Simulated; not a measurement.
Results of a calculation; reference values are marked as such.
Correlation energies from several functionals, in hartree. Species: Am [Rn] 5f7 7s2; Ne [Ne]. Level of theory: non-relativistic Kohn-Sham, exchange-only LDA, spin-polarised, spherical densities, point nucleus (a radial shooting solver on a logarithmic mesh with Libxc functionals). Every spin shell is full or empty, so the densities are truly spherical. Functionals are evaluated on that one density, not self-consistently.

| functional | Am | Ne |
|---|---|---|
| PW92 | -10.013 | -0.73854 |
| PZ | -10.017 | -0.73593 |
| Wigner | -5.0412 | -0.51439 |
| PBE | -5.9678 | -0.34542 |
| PW91 | -6.3918 | -0.37681 |
| AM05 | -9.4674 | -0.66351 |
| revTPSS | -6.0141 | -0.35976 |
| r2SCAN | -6.0520 | -0.34572 |
| Tao-Mo | -5.8514 | -0.30963 |

Cost: of two timed runs behind this, the shorter took 0.09 s of wall time and the longer 0.33 s, on one thread (processor not recorded).
